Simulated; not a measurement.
**Molecular dynamics of BH7N2S**

input.yaml

```yaml
crystal:
  periodic: [false, false, false]
  atoms:
    - { symbol: B, position_ang: [-0.0485, 0.240338, -0.077247] }
    - { symbol: H, position_ang: [-0.167338, -0.302072, 1.196721] }
    - { symbol: "N", position_ang: [1.27398, 0.113586, -0.643145] }
    - { symbol: H, position_ang: [1.454397, -0.674058, -1.266398] }
    - { symbol: H, position_ang: [1.83101, 0.937438, -0.861851] }
    - { symbol: "N", position_ang: [-1.26327, -0.189292, -0.719727] }
    - { symbol: H, position_ang: [-2.132693, -0.309977, -0.199436] }
    - { symbol: H, position_ang: [-1.426617, 0.115066, -1.681687] }
    - { symbol: S, position_ang: [0.013393, 2.319938, 0.795217] }
    - { symbol: H, position_ang: [-1.338214, 2.44917, 0.708207] }
    - { symbol: H, position_ang: [-0.160348, 0.710863, 1.330145] }
basis:
  gaussian: { orbitals: def2-SVP }
hamiltonian:
  xc: pbe
  dispersion: d4
md:
  timestep: 0.5
  n_steps: 200
  ensemble: nve
  temperature: 100.0
  initial_velocities: maxwell_boltzmann
  seed: 6206
```

Command:

```bash
$ dft run input.yaml --threads 2 --pin off --max-ram 3072MiB --backend cpu --events-out ev --progress --plain --runs-dir out
```

It starts at the highest image of a converged band. Of that band: A structure lower than the last end lies on the path between it and the top, so the climb from that side starts below the end, which may itself be a saddle point or a shallow side well. Neighbouring images differ by up to 1.8 eV, so the band resolves the path poorly. A vibrational analysis at the climbing image gives one clearly imaginary mode, 744i cm⁻¹: a first-order saddle point.

Output, in part (step lines, the closing report, with atoms numbered from 0):

```
md step     0: t =     0.00 fs  T =   100.0 K  F+E_penalty+E_count = -14590.63869927 eV  E_kin = 0.116334 eV  conserved = -14590.52236527 eV  (28 SCF iters)
md step     1: t =     0.50 fs  T =    98.5 K  F+E_penalty+E_count = -14590.63689539 eV  E_kin = 0.114557 eV  conserved = -14590.52233808 eV  (32 SCF iters)
md step     2: t =     1.00 fs  T =    94.3 K  F+E_penalty+E_count = -14590.63190714 eV  E_kin = 0.109653 eV  conserved = -14590.52225443 eV  (29 SCF iters)
md step     3: t =     1.50 fs  T =    88.5 K  F+E_penalty+E_count = -14590.62505501 eV  E_kin = 0.102908 eV  conserved = -14590.52214678 eV  (30 SCF iters)
md step     4: t =     2.00 fs  T =    82.5 K  F+E_penalty+E_count = -14590.61802281 eV  E_kin = 0.095964 eV  conserved = -14590.52205920 eV  (29 SCF iters)
md step     5: t =     2.50 fs  T =    77.5 K  F+E_penalty+E_count = -14590.61217966 eV  E_kin = 0.090155 eV  conserved = -14590.52202490 eV  (29 SCF iters)
md step     6: t =     3.00 fs  T =    73.9 K  F+E_penalty+E_count = -14590.60807044 eV  E_kin = 0.086022 eV  conserved = -14590.52204875 eV  (29 SCF iters)
md step     7: t =     3.50 fs  T =    71.5 K  F+E_penalty+E_count = -14590.60533793 eV  E_kin = 0.083232 eV  conserved = -14590.52210635 eV  (30 SCF iters)
[... lines left out ...]
Total energy: -14591.92200867 eV, -536.2432430586 hartree
Atom 0 at    -0.002203    -1.150452    -0.689123 Å, force     0.964829     0.516504     0.070503 eV/Å
Atom 1 at     0.092018    -2.297081    -0.329131 Å, force    -0.047145    -0.326524     0.201118 eV/Å
Atom 2 at     1.206704    -0.388953    -0.853363 Å, force    -0.340354     0.893665    -0.106171 eV/Å
Atom 3 at     1.192620     0.643166    -0.923946 Å, force    -0.342294    -0.416206    -0.079051 eV/Å
Atom 4 at     2.170473    -0.641893    -0.652864 Å, force    -0.121748    -0.672933     0.066171 eV/Å
Atom 5 at    -1.279685    -0.581404    -0.925895 Å, force    -0.617990    -0.101759     0.053081 eV/Å
Atom 6 at    -2.153124    -1.014628    -0.598878 Å, force     0.438477     0.030053    -0.340577 eV/Å
Atom 7 at    -1.435586     0.243464    -1.504770 Å, force     0.037574     0.150237     0.209409 eV/Å
Atom 8 at     0.033486     3.168569     1.229801 Å, force    -0.379743     0.139730    -0.337091 eV/Å
Atom 9 at    -1.090030     2.426038     1.423294 Å, force     0.095663    -0.191116     0.118407 eV/Å
Atom 10 at    -0.688806     3.923210     0.337727 Å, force     0.312732    -0.021653     0.144201 eV/Å
Dipole moment:    -0.290265     0.372769    -0.110669 e Å
```

The steps, from the saved trajectory:

```json
{"time (fs)": "0", "T (K)": "100", "potential energy less start (eV)": "0.000", "conserved less start (meV/atom)": "0.00"}
{"time (fs)": "3", "T (K)": "74", "potential energy less start (eV)": "0.031", "conserved less start (meV/atom)": "0.03"}
{"time (fs)": "6", "T (K)": "59", "potential energy less start (eV)": "0.048", "conserved less start (meV/atom)": "0.03"}
{"time (fs)": "9", "T (K)": "82", "potential energy less start (eV)": "0.021", "conserved less start (meV/atom)": "0.01"}
{"time (fs)": "12", "T (K)": "108", "potential energy less start (eV)": "-0.009", "conserved less start (meV/atom)": "0.03"}
{"time (fs)": "15", "T (K)": "151", "potential energy less start (eV)": "-0.059", "conserved less start (meV/atom)": "0.03"}
{"time (fs)": "18", "T (K)": "221", "potential energy less start (eV)": "-0.141", "conserved less start (meV/atom)": "0.02"}
{"time (fs)": "21", "T (K)": "320", "potential energy less start (eV)": "-0.255", "conserved less start (meV/atom)": "0.03"}
{"time (fs)": "24", "T (K)": "447", "potential energy less start (eV)": "-0.404", "conserved less start (meV/atom)": "0.01"}
{"time (fs)": "27", "T (K)": "551", "potential energy less start (eV)": "-0.525", "conserved less start (meV/atom)": "0.02"}
{"time (fs)": "30", "T (K)": "672", "potential energy less start (eV)": "-0.665", "conserved less start (meV/atom)": "0.02"}
{"time (fs)": "33", "T (K)": "764", "potential energy less start (eV)": "-0.772", "conserved less start (meV/atom)": "-0.01"}
{"time (fs)": "36", "T (K)": "765", "potential energy less start (eV)": "-0.774", "conserved less start (meV/atom)": "0.00"}
{"time (fs)": "39", "T (K)": "719", "potential energy less start (eV)": "-0.720", "conserved less start (meV/atom)": "0.02"}
{"time (fs)": "42", "T (K)": "717", "potential energy less start (eV)": "-0.718", "conserved less start (meV/atom)": "0.02"}
{"time (fs)": "45", "T (K)": "778", "potential energy less start (eV)": "-0.788", "conserved less start (meV/atom)": "0.02"}
{"time (fs)": "48", "T (K)": "850", "potential energy less start (eV)": "-0.872", "conserved less start (meV/atom)": "0.02"}
{"time (fs)": "51", "T (K)": "928", "potential energy less start (eV)": "-0.963", "conserved less start (meV/atom)": "0.00"}
{"time (fs)": "54", "T (K)": "1007", "potential energy less start (eV)": "-1.055", "conserved less start (meV/atom)": "0.02"}
{"time (fs)": "57", "T (K)": "1112", "potential energy less start (eV)": "-1.177", "conserved less start (meV/atom)": "0.00"}
{"time (fs)": "60", "T (K)": "1179", "potential energy less start (eV)": "-1.256", "conserved less start (meV/atom)": "-0.01"}
{"time (fs)": "63", "T (K)": "1181", "potential energy less start (eV)": "-1.258", "conserved less start (meV/atom)": "0.00"}
{"time (fs)": "66", "T (K)": "1157", "potential energy less start (eV)": "-1.230", "conserved less start (meV/atom)": "0.00"}
{"time (fs)": "69", "T (K)": "1114", "potential energy less start (eV)": "-1.180", "conserved less start (meV/atom)": "0.01"}
{"time (fs)": "72", "T (K)": "1076", "potential energy less start (eV)": "-1.136", "conserved less start (meV/atom)": "0.02"}
{"time (fs)": "75", "T (K)": "1061", "potential energy less start (eV)": "-1.118", "conserved less start (meV/atom)": "0.01"}
{"time (fs)": "78", "T (K)": "1047", "potential energy less start (eV)": "-1.102", "conserved less start (meV/atom)": "0.00"}
{"time (fs)": "81", "T (K)": "1026", "potential energy less start (eV)": "-1.078", "conserved less start (meV/atom)": "0.00"}
{"time (fs)": "84", "T (K)": "981", "potential energy less start (eV)": "-1.025", "conserved less start (meV/atom)": "0.01"}
{"time (fs)": "87", "T (K)": "933", "potential energy less start (eV)": "-0.968", "conserved less start (meV/atom)": "0.02"}
{"time (fs)": "90", "T (K)": "968", "potential energy less start (eV)": "-1.010", "conserved less start (meV/atom)": "0.03"}
{"time (fs)": "93", "T (K)": "1093", "potential energy less start (eV)": "-1.155", "conserved less start (meV/atom)": "0.00"}
{"time (fs)": "96", "T (K)": "1188", "potential energy less start (eV)": "-1.266", "conserved less start (meV/atom)": "-0.01"}
{"time (fs)": "99", "T (K)": "1211", "potential energy less start (eV)": "-1.292", "conserved less start (meV/atom)": "0.00"}
```

All steps were run. The conserved energy stayed within 0.038 meV per atom of its start (net change 0.0034 meV per atom), so the integration is sound. The kinetic energy rose, since the run started high on the potential surface and went downhill. It ends in pieces (BH5N2 + H2S), so much of that is their flight and rotation, not heat. A run of 0.1 ps of so small a system gives no equilibrium averages. The orbitals stay closed-shell, which can raise the energy where a bond breaks towards radicals; this wasn't checked here.

Between its relaxed ends the band would form B1–S9, H2–H11 and break B1–H2, S9–H11. These pairs go: B1–S9 2.26 → 4.73 Å, H2–H11 1.02 → 6.30 Å, B1–H2 1.39 → 1.21 Å, S9–H11 1.70 → 1.37 Å. In the last frame they stand as before the step (other bonds may differ from the relaxed reactants and products). It ends as BH5N2 + H2S. Pairs count as bonded within 1.25 times the sum of covalent radii (0.12 Å more for H–H).

Last frame:

```xyz
11
Properties=species:S:1:pos:R:3
B -0.002 -1.151 -0.689
H 0.092 -2.297 -0.329
N 1.207 -0.389 -0.853
H 1.193 0.643 -0.924
H 2.171 -0.642 -0.653
N -1.280 -0.581 -0.926
H -2.153 -1.015 -0.599
H -1.436 0.243 -1.505
S 0.034 3.169 1.230
H -1.090 2.426 1.423
H -0.689 3.923 0.338
```

The run took 4.9 min on 2 threads of Arm Neoverse V1 (shared host), peak memory 0.12 GiB.
